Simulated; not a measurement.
Values are calculated unless marked as measured or tabulated.
Hs4+, 104 electrons, occupied as [Rn] 5f14 6d4 (the NIST ground configuration).

Code: a radial shooting solver on a logarithmic mesh with Libxc functionals. Model: scalar-relativistic Kohn-Sham, PBE, spin-polarised, spherical densities, finite nucleus; open shells are filled with parallel spins first (spin-orbit coupling, left out, can overturn this in heavy ions); Fermi nuclear charge, rms radius 5.97 fm (estimated from 0.836 A^(1/3) + 0.57 fm).

Energy parts (eV):
total: -1157075.68
kinetic: 1486048.81
electron-nucleus: -3038626.37
Hartree: 412783.96
exchange-correlation: -17282.09

Orbitals (lengths in bohr, moments of r in powers of bohr; <r^-3> diverges for s and p1/2; r(max) is where P^2 peaks):
[
 {"orbital": "1s down", "occ.": "1", "eigenvalue (eV)": "-174168.2", "r(max)": "0.005804", "<r^-3>": "-", "<r>": "0.01051", "<r^2>": "0.0001598"},
 {"orbital": "1s up", "occ.": "1", "eigenvalue (eV)": "-174168.1", "r(max)": "0.005804", "<r^-3>": "-", "<r>": "0.01051", "<r^2>": "0.0001598"},
 {"orbital": "2s up", "occ.": "1", "eigenvalue (eV)": "-34860.27", "r(max)": "0.03683", "<r^-3>": "-", "<r>": "0.04408", "<r^2>": "0.002334"},
 {"orbital": "2s down", "occ.": "1", "eigenvalue (eV)": "-34860.14", "r(max)": "0.03683", "<r^-3>": "-", "<r>": "0.04408", "<r^2>": "0.002334"},
 {"orbital": "2p up", "occ.": "3", "eigenvalue (eV)": "-26871.34", "r(max)": "0.03347", "<r^-3>": "97440", "<r>": "0.04359", "<r^2>": "0.002340"},
 {"orbital": "2p down", "occ.": "3", "eigenvalue (eV)": "-26871.21", "r(max)": "0.03347", "<r^-3>": "97440", "<r>": "0.04359", "<r^2>": "0.002340"},
 {"orbital": "3s up", "occ.": "1", "eigenvalue (eV)": "-9272.939", "r(max)": "0.1060", "<r^-3>": "-", "<r>": "0.1147", "<r^2>": "0.01511"},
 {"orbital": "3s down", "occ.": "1", "eigenvalue (eV)": "-9272.895", "r(max)": "0.1060", "<r^-3>": "-", "<r>": "0.1147", "<r^2>": "0.01511"},
 {"orbital": "3p up", "occ.": "3", "eigenvalue (eV)": "-7128.830", "r(max)": "0.1133", "<r^-3>": "25240", "<r>": "0.1231", "<r^2>": "0.01764"},
 {"orbital": "3p down", "occ.": "3", "eigenvalue (eV)": "-7128.785", "r(max)": "0.1133", "<r^-3>": "25240", "<r>": "0.1231", "<r^2>": "0.01764"},
 {"orbital": "3d up", "occ.": "5", "eigenvalue (eV)": "-5722.329", "r(max)": "0.09360", "<r^-3>": "2337", "<r>": "0.1133", "<r^2>": "0.01498"},
 {"orbital": "3d down", "occ.": "5", "eigenvalue (eV)": "-5722.239", "r(max)": "0.09360", "<r^-3>": "2337", "<r>": "0.1133", "<r^2>": "0.01498"},
 {"orbital": "4s up", "occ.": "1", "eigenvalue (eV)": "-2618.564", "r(max)": "0.2348", "<r^-3>": "-", "<r>": "0.2449", "<r^2>": "0.06771"},
 {"orbital": "4s down", "occ.": "1", "eigenvalue (eV)": "-2618.458", "r(max)": "0.2348", "<r^-3>": "-", "<r>": "0.2449", "<r^2>": "0.06771"},
 {"orbital": "4p up", "occ.": "3", "eigenvalue (eV)": "-1923.536", "r(max)": "0.2598", "<r^-3>": "7201", "<r>": "0.2720", "<r^2>": "0.08396"},
 {"orbital": "4p down", "occ.": "3", "eigenvalue (eV)": "-1923.442", "r(max)": "0.2598", "<r^-3>": "7201", "<r>": "0.2720", "<r^2>": "0.08395"},
 {"orbital": "4d up", "occ.": "5", "eigenvalue (eV)": "-1387.722", "r(max)": "0.2623", "<r^-3>": "625.6", "<r>": "0.2808", "<r^2>": "0.09054"},
 {"orbital": "4d down", "occ.": "5", "eigenvalue (eV)": "-1387.609", "r(max)": "0.2623", "<r^-3>": "625.6", "<r>": "0.2808", "<r^2>": "0.09053"},
 {"orbital": "4f up", "occ.": "7", "eigenvalue (eV)": "-874.9894", "r(max)": "0.2220", "<r^-3>": "146.4", "<r>": "0.2679", "<r^2>": "0.08286"},
 {"orbital": "4f down", "occ.": "7", "eigenvalue (eV)": "-874.8818", "r(max)": "0.2220", "<r^-3>": "146.4", "<r>": "0.2679", "<r^2>": "0.08286"},
 {"orbital": "5s up", "occ.": "1", "eigenvalue (eV)": "-681.0860", "r(max)": "0.4707", "<r^-3>": "-", "<r>": "0.4875", "<r^2>": "0.2656"},
 {"orbital": "5s down", "occ.": "1", "eigenvalue (eV)": "-680.8239", "r(max)": "0.4706", "<r^-3>": "-", "<r>": "0.4875", "<r^2>": "0.2657"},
 {"orbital": "5p up", "occ.": "3", "eigenvalue (eV)": "-452.6296", "r(max)": "0.5346", "<r^-3>": "1990", "<r>": "0.5601", "<r^2>": "0.3519"},
 {"orbital": "5p down", "occ.": "3", "eigenvalue (eV)": "-452.4071", "r(max)": "0.5347", "<r^-3>": "1989", "<r>": "0.5601", "<r^2>": "0.3520"},
 {"orbital": "5d up", "occ.": "5", "eigenvalue (eV)": "-261.4048", "r(max)": "0.5902", "<r^-3>": "150.0", "<r>": "0.6368", "<r^2>": "0.4596"},
 {"orbital": "5d down", "occ.": "5", "eigenvalue (eV)": "-261.1890", "r(max)": "0.5903", "<r^-3>": "150.0", "<r>": "0.6365", "<r^2>": "0.4590"},
 {"orbital": "6s up", "occ.": "1", "eigenvalue (eV)": "-147.9739", "r(max)": "0.9536", "<r^-3>": "-", "<r>": "1.025", "<r^2>": "1.171"},
 {"orbital": "6s down", "occ.": "1", "eigenvalue (eV)": "-146.7626", "r(max)": "0.9507", "<r^-3>": "-", "<r>": "1.019", "<r^2>": "1.155"},
 {"orbital": "6p up", "occ.": "3", "eigenvalue (eV)": "-90.3775", "r(max)": "1.160", "<r^-3>": "358.6", "<r>": "1.279", "<r^2>": "1.827"},
 {"orbital": "6p down", "occ.": "3", "eigenvalue (eV)": "-88.0468", "r(max)": "1.151", "<r^-3>": "370.7", "<r>": "1.267", "<r^2>": "1.796"},
 {"orbital": "5f up", "occ.": "7", "eigenvalue (eV)": "-86.1492", "r(max)": "0.6694", "<r^-3>": "23.36", "<r>": "0.8010", "<r^2>": "0.7532"},
 {"orbital": "5f down", "occ.": "7", "eigenvalue (eV)": "-85.5929", "r(max)": "0.6690", "<r^-3>": "23.60", "<r>": "0.7951", "<r^2>": "0.7403"},
 {"orbital": "6d up", "occ.": "4", "eigenvalue (eV)": "-45.5214", "r(max)": "1.520", "<r^-3>": "16.80", "<r>": "1.752", "<r^2>": "3.464"},
 {"orbital": "6d down", "occ.": "0", "eigenvalue (eV)": "-42.3939", "r(max)": "1.506", "<r^-3>": "17.09", "<r>": "1.756", "<r^2>": "3.491"}
]

The highest occupied level is 6d up at -45.521 eV. Spin moment in Bohr magnetons: 4.

Time and hardware: the run behind this took 0.38 s (wall time) on one thread (processor not recorded).
